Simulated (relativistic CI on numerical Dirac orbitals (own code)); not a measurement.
Sensitivity of the levels of Fl XLIV to α and to the nuclear radius

Calculated at this level of theory: Dirac-Coulomb-Breit CI, orbitals from a KLI potential per configuration, derivatives by finite differences, unscaled Slater integrals, QED left out (own radial code, finite nucleus).

Configurations in the expansion (outside the closed core [Kr] 4d10 4f14): 5s2 5p6 5d3, 5s2 5p6 5d2 5f, 5s2 5p5 5d4, 5s2 5p6 5d 5f2, 5s2 5p6 5d2 6s, 5s 5p6 5d4, 5s2 5p6 5d 5f 6s, 5s2 5p6 5d2 6p. Levels of other configurations are missing.

With x = (α/α₀)² − 1 an excitation energy changes as ω = ω₀ + qx; K = 2q/ω₀ is the relative enhancement. Terms are leading LS components, so labels can repeat. The field-shift factor is F = δν/δ⟨r²⟩ for the transition from the lowest level.

Lowest level 5s2 5p6 5d3 2D_3/2.

```tsv
Level	ω₀ (cm⁻¹)	q (cm⁻¹)	F (GHz/fm²)
5s2 5p6 5d3 4F_5/2	339246	371800	165
5s2 5p6 5d3 4P_3/2	353569	370200	165
5s2 5p6 5d3 4P_1/2	369300	370700	166
5s2 5p6 5d3 2G_7/2	371620	372800	167
5s2 5p6 5d3 2H_9/2	371823	369900	170
5s2 5p6 5d3 2D_5/2	437334	376900	172
5s2 5p6 5d3 4F_7/2	703310	742300	333
5s2 5p6 5d3 4F_9/2	720287	743800	337
5s2 5p6 5d3 4P_3/2	728109	743700	331
5s2 5p6 5d3 2P_1/2	736968	743200	339
5s2 5p6 5d3 4P_5/2	738409	741900	325
5s2 5p6 5d3 2H_11/2	748975	742300	342
5s2 5p6 5d3 2F_5/2	768357	746700	332
5s2 5p6 5d3 2F_7/2	768919	742100	336
5s2 5p6 5d3 2D_3/2	823128	745300	345
5s2 5p6 5d3 2G_9/2	1083040	1.116e+06	503
5s2 5p6 5d3 2P_3/2	1116031	1.115e+06	505
5s2 5p6 5d3 2D_5/2	1143521	1.113e+06	508
5s2 5p5 5d4 4P°_3/2	1405515	110500	341
5s2 5p5 5d4 4D°_5/2	1718860	481500	506
5s2 5p5 5d4 4P°_1/2	1745713	481900	497
5s2 5p5 5d4 2F°_7/2	1750325	481400	509
5s2 5p5 5d4 2D°_3/2	1750592	478200	506
```

At this charge energies of transitions that change n are usually good to better than 1 %, and those within a shell (Δn = 0) to a few per cent.

**Question.** Which transition from the lowest level has the largest |K|?

**Answer.** 5s2 5p6 5d3 4F_5/2 at 339246 cm⁻¹, K = 2.19.
